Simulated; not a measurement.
Reaction (cleavage of the Sn–Al bond): `[CH3][AlH][SnH2][SiH3]` + CH₃NH₂ → `C[NH][SnH2][SiH3]` + `[CH3][AlH2]`

Computed with an electronic-structure code on PBE0-D4/def2-TZVP structures; ΔE is electronic, products minus reactants. CCSD(T)/CBS adds triple-zeta CCSD(T) − MP2 to the extrapolated MP2 energy (def2 sets, frozen cores). This one scheme is used for every species. Functionals use def2-TZVPP. def2 core potentials past Kr. For Sn outer-core shells are correlated without core-valence functions, which leaves a few kJ/mol of doubt a bond. One conformer a species, not always the lowest.

| level | ΔE (kcal/mol) | difference from CCSD(T)/CBS |
| --- | --- | --- |
| r2SCAN-D4 | 16.4 | 0.9 |
| B2PLYP | 15.3 | -0.2 |
| r2SCAN | 16.5 | 1.0 |
| MP2/def2-TZVPP | 14.9 | -0.6 |
| SCS-MP2/def2-TZVPP | 13.8 | -1.7 |
| CCSD/def2-TZVPP | 15.5 | 0.0 |
| HF/def2-QZVPP | 14.7 | -0.8 |
| SCS-MP2/def2-QZVPP | 13.9 | -1.6 |
| HF/CBS(def2) | 14.6 | -0.9 |
| MP2/CBS(def2) | 15.2 | -0.3 |
| CCSD(T)/CBS | 15.5 | 0 |

Largest T1 diagnostic among the species: 0.013.

The D4 term adds −0.9 kcal/mol with B3LYP and −0.4 kcal/mol with PBE0; it sums over pairs of atoms, weighted by their polarisabilities, and B3LYP, whose exchange is more repulsive, gets the larger term.

B3LYP here is the variant with VWN-RPA as its local correlation; programs differ in this.

CCSD(T)/CBS has its own doubt, a few kJ/mol and more with outer-core shells, so smaller differences from it don't rank the levels.

Wall times of runs on species here (7 to 13 atoms): PBE0-D4/def2-TZVPP single point (4 runs), 1.1 to 4.6 s each on 2 to 4 threads; PBE0-D4/def2-TZVP relaxation (4 runs), 4.3 to 47 s each on 2 to 4 threads; PBE0-D4/def2-TZVP vibrational analysis (2 runs), 25 to 36 s each on 2 threads; CCSD(T)/def2-QZVPP single point, 6.2 min on 2 threads. The processor was Arm Neoverse V1 (where recorded). Some hosts were shared with other jobs. The program was a development build.
